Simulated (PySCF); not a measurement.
CH6N, charge +1, quintet, at a GFN2-xTB geometry of the parent state (a higher spin typed on purpose: for a closed-shell molecule this is an excited state); BLYP/6-31G (PySCF).

Here is a job for PySCF.
```python
from pyscf import gto, scf, dft

mol = gto.Mole()
mol.atom = '''
    C    -0.77071948    0.11205340   -0.02502897
    N     0.69755629   -0.10141635    0.02265301
    H    -1.22221644   -0.55838622   -0.75295779
    H    -0.98986314    1.13881131   -0.30956972
    H    -1.20846834   -0.08311829    0.95144588
    H     0.91217603   -1.07122392    0.29134982
    H     1.13138247    0.52994390    0.70965040
    H     1.11841225    0.08156726   -0.89831582
'''
mol.basis = '6-31g'
mol.charge = 1
mol.spin = 4
mol.verbose = 4
mol.build()

mf = dft.UKS(mol)
mf.xc = 'blyp'
mf.kernel()
mf.analyze()
```

What the program printed (banner, timings and long lists left out):

```
PySCF version 2.14.0

[INPUT] verbose = 4
[INPUT] num. atoms = 8
[INPUT] num. electrons = 18
[INPUT] charge = 1
[INPUT] spin (= nelec alpha-beta = 2S) = 4
[INPUT] symmetry False subgroup None
[INPUT] Mole.unit = angstrom
[INPUT] Symbol           X                Y                Z      unit          X                Y                Z       unit  Magmom
[INPUT]  1 C     -0.770719480000   0.112053400000  -0.025028970000 AA   -1.456448736067   0.211750237326  -0.047297898480 Bohr   0.0
[INPUT]  2 N      0.697556290000  -0.101416350000   0.022653010000 AA    1.318190344568  -0.191649126053   0.042807984797 Bohr   0.0
[INPUT]  3 H     -1.222216440000  -0.558386220000  -0.752957790000 AA   -2.309654336541  -1.055197027531  -1.422884006458 Bohr   0.0
[INPUT]  4 H     -0.989863140000   1.138811310000  -0.309569720000 AA   -1.870570235402   2.152041483457  -0.585001987258 Bohr   0.0
[INPUT]  5 H     -1.208468340000  -0.083118290000   0.951445880000 AA   -2.283674192808  -0.157070804042   1.797972135546 Bohr   0.0
[INPUT]  6 H      0.912176030000  -1.071223920000   0.291349820000 AA    1.723762874093  -2.024319826883   0.550571366241 Bohr   0.0
[INPUT]  7 H      1.131382470000   0.529943900000   0.709650400000 AA    2.138003010434   1.001448832384   1.341044900188 Bohr   0.0
[INPUT]  8 H      1.118412250000   0.081567260000  -0.898315820000 AA    2.113492846859   0.154139782131  -1.697570873164 Bohr   0.0

nuclear repulsion = 48.0331683579787
number of shells = 22
number of NR pGTOs = 68
number of NR cGTOs = 30
basis = 6-31g
ecp = {}

******** <class 'pyscf.dft.uks.UKS'> ********
method = UKS
initial guess = minao
damping factor = 0
level_shift factor = 0
DIIS = <class 'pyscf.scf.diis.CDIIS'>
diis_start_cycle = 1
diis_space = 8
diis_damp = 0
SCF conv_tol = 1e-09
SCF conv_tol_grad = None
SCF max_cycles = 50
direct_scf = True
direct_scf_tol = 1e-13
number electrons alpha = 11  beta = 7
XC library pyscf.dft.libxc version 7.1.2
    S. Lehtola, C. Steigemann, M. J. T. Oliveira, and M. A. L. Marques,  SoftwareX 7, 1–5 (2018)
XC functionals = blyp
    A. D. Becke,  Phys. Rev. A 38, 3098 (1988)
    C. Lee, W. Yang, and R. G. Parr,  Phys. Rev. B 37, 785 (1988)
    B. Miehlich, A. Savin, H. Stoll, and H. Preuss,  Chem. Phys. Lett. 157, 200 (1989)
radial grids:
    Treutler-Ahlrichs [JCP 102, 346 (1995); DOI:10.1063/1.469408] (M4) radial grids

becke partition: Becke, JCP 88, 2547 (1988); DOI:10.1063/1.454033
pruning grids: <function nwchem_prune>
grids dens level: 3
symmetrized grids: False
atomic radii adjust function: <function treutler_atomic_radii_adjust>
small_rho_cutoff = 0
Set gradient conv threshold to 3.16228e-05
tot grids = 86872
init E= -96.3785154160103

cycle= 1 E= -95.2682808285484  delta_E= 1.11  |g|= 0.148  |ddm|= 11.6

cycle= 2 E= -95.223455616  delta_E= 0.0448  |g|= 0.318  |ddm|= 5.06

cycle= 3 E= -95.2725729462819  delta_E= -0.0491  |g|= 0.169  |ddm|= 1.74

cycle= 4 E= -95.291346491622  delta_E= -0.0188  |g|= 0.038  |ddm|= 1.78

cycle= 5 E= -95.2920329093226  delta_E= -0.000686  |g|= 0.0112  |ddm|= 0.185

cycle= 6 E= -95.2921495041604  delta_E= -0.000117  |g|= 0.0051  |ddm|= 0.121

cycle= 7 E= -95.292173754945  delta_E= -2.43e-05  |g|= 0.000407  |ddm|= 0.0571

cycle= 8 E= -95.2921738011277  delta_E= -4.62e-08  |g|= 0.000259  |ddm|= 0.0111

cycle= 9 E= -95.2921738720579  delta_E= -7.09e-08  |g|= 0.00012  |ddm|= 0.0118

cycle= 10 E= -95.2921738913829  delta_E= -1.93e-08  |g|= 2.02e-05  |ddm|= 0.00384

cycle= 11 E= -95.2921738916954  delta_E= -3.12e-10  |g|= 3.61e-06  |ddm|= 6.53e-05

Extra cycle  E= -95.2921738915279  delta_E= 1.68e-10  |g|= 1.6e-05  |ddm|= 0.000151
converged SCF energy = -95.2921738915279  <S^2> = 6.0017585  2S+1 = 5.0007034
**** SCF Summaries ****
Total Energy =                         -95.292173891527909
Nuclear Repulsion Energy =              48.033168357978688
One-electron Energy =                 -216.236815480924406
Two-electron Energy =                   72.911473231417801
Two-electron Coulomb Energy =           87.023623994672960
DFT Exchange-Correlation Energy =      -14.112150763255165
**** MO energy ****
                             alpha | beta                alpha | beta
MO #1   energy= -14.3759454097426  | -14.358966886789   occ= 1 | 1
MO #2   energy= -10.3098434492864  | -10.2846640345621  occ= 1 | 1
MO #3   energy= -1.20232868113354  | -1.15982849354513  occ= 1 | 1
MO #4   energy= -1.01643757609817  | -0.943702922765295 occ= 1 | 1
MO #5   energy= -0.827610891575332 | -0.775104632475165 occ= 1 | 1
MO #6   energy= -0.827608359454435 | -0.775102914945816 occ= 1 | 1
MO #7   energy= -0.758743444074552 | -0.714690359700351 occ= 1 | 1
MO #8   energy= -0.732913751932149 | -0.654250193899616 occ= 1 | 0
MO #9   energy= -0.732912351629423 | -0.654248437693168 occ= 1 | 0
MO #10  energy= -0.261237658432768 | -0.224046046065845 occ= 1 | 0
MO #11  energy= -0.210889042000507 | -0.147812932757225 occ= 1 | 0
MO #12  energy= -0.196784942748056 | -0.143458728957277 occ= 0 | 0
MO #13  energy= -0.196783199438991 | -0.143456901643871 occ= 0 | 0
MO #14  energy= -0.170648775598446 | -0.122943285307196 occ= 0 | 0
MO #15  energy= -0.166271491937084 | -0.112887228985739 occ= 0 | 0
MO #16  energy= -0.166270806446369 | -0.112885764461162 occ= 0 | 0
MO #17  energy= 0.167270770012917  | 0.214639042911485  occ= 0 | 0
MO #18  energy= 0.186365255466916  | 0.228497597442808  occ= 0 | 0
MO #19  energy= 0.186399068033531  | 0.228523987072172  occ= 0 | 0

To work with the spin densities directly, `use mulliken_meta_spin()` only printing them here.

 ** Mulliken spin pop alpha/beta on meta-lowdin orthogonal AOs **
 ** Mulliken Spin Density (per AO)  **
spin_pop of  0 C 1s        0.00001
spin_pop of  0 C 2s        0.29635
spin_pop of  0 C 3s        0.00740
spin_pop of  0 C 2px       0.26489
spin_pop of  0 C 2py       0.43505
spin_pop of  0 C 2pz       0.43854
spin_pop of  0 C 3px       0.04956
spin_pop of  0 C 3py       0.00569
spin_pop of  0 C 3pz       0.00479
spin_pop of  1 N 1s        0.00000
spin_pop of  1 N 2s        0.26676
spin_pop of  1 N 3s        0.02056
spin_pop of  1 N 2px       0.16049
spin_pop of  1 N 2py       0.13525
spin_pop of  1 N 2pz       0.13474
spin_pop of  1 N 3px       0.02815
spin_pop of  1 N 3py       0.00128
spin_pop of  1 N 3pz       0.00073
spin_pop of  2 H 1s        0.31517
spin_pop of  2 H 2s        0.06230
spin_pop of  3 H 1s        0.31519
spin_pop of  3 H 2s        0.06231
spin_pop of  4 H 1s        0.31518
spin_pop of  4 H 2s        0.06231
spin_pop of  5 H 1s        0.17273
spin_pop of  5 H 2s        0.03304
spin_pop of  6 H 1s        0.17271
spin_pop of  6 H 2s        0.03304
spin_pop of  7 H 1s        0.17273
spin_pop of  7 H 2s        0.03304
 ** Mulliken Spin Density (per atom)  **
spin density of  0 C =      1.50227
spin density of  1 N =      0.74795
spin density of  2 H =      0.37748
spin density of  3 H =      0.37750
spin density of  4 H =      0.37749
spin density of  5 H =      0.20578
spin density of  6 H =      0.20575
spin density of  7 H =      0.20578
 ** Mulliken pop alpha/beta on meta-lowdin orthogonal AOs **
 ** Mulliken pop       alpha | beta **
pop of  0 C 1s        0.99993 | 0.99992
pop of  0 C 2s        0.82660 | 0.53025
pop of  0 C 3s        0.00878 | 0.00138
pop of  0 C 2px       0.72232 | 0.45742
pop of  0 C 2py       0.60836 | 0.17331
pop of  0 C 2pz       0.60602 | 0.16748
pop of  0 C 3px       0.05458 | 0.00502
pop of  0 C 3py       0.00701 | 0.00132
pop of  0 C 3pz       0.00603 | 0.00125
pop of  1 N 1s        0.99995 | 0.99994
pop of  1 N 2s        0.87668 | 0.60992
pop of  1 N 3s        0.02082 | 0.00026
pop of  1 N 2px       0.75365 | 0.59316
pop of  1 N 2py       0.66898 | 0.53372
pop of  1 N 2pz       0.66724 | 0.53250
pop of  1 N 3px       0.02939 | 0.00125
pop of  1 N 3py       0.00183 | 0.00055
pop of  1 N 3pz       0.00126 | 0.00054
pop of  2 H 1s        0.49527 | 0.18010
pop of  2 H 2s        0.06777 | 0.00546
pop of  3 H 1s        0.49529 | 0.18010
pop of  3 H 2s        0.06778 | 0.00546
pop of  4 H 1s        0.49528 | 0.18010
pop of  4 H 2s        0.06777 | 0.00546
pop of  5 H 1s        0.44248 | 0.26975
pop of  5 H 2s        0.04133 | 0.00829
pop of  6 H 1s        0.44247 | 0.26975
pop of  6 H 2s        0.04132 | 0.00829
pop of  7 H 1s        0.44248 | 0.26975
pop of  7 H 2s        0.04133 | 0.00829
In total            11.00000 | 7.00000
 ** Mulliken atomic charges   ( Nelec_alpha | Nelec_beta ) **
charge of  0C =     -0.17698  (     3.83963      2.33735 )
charge of  1N =     -0.29165  (     4.01980      3.27185 )
charge of  2H =      0.25139  (     0.56304      0.18556 )
charge of  3H =      0.25138  (     0.56306      0.18556 )
charge of  4H =      0.25138  (     0.56306      0.18556 )
charge of  5H =      0.23815  (     0.48381      0.27803 )
charge of  6H =      0.23817  (     0.48379      0.27804 )
charge of  7H =      0.23815  (     0.48381      0.27803 )

WARN: System has nonzero charge 1; the dipole moment is origin-dependent.
Location of origin: [0. 0. 0.]

Dipole moment(X, Y, Z, Debye):  0.00238, -0.00031,  0.00016
```
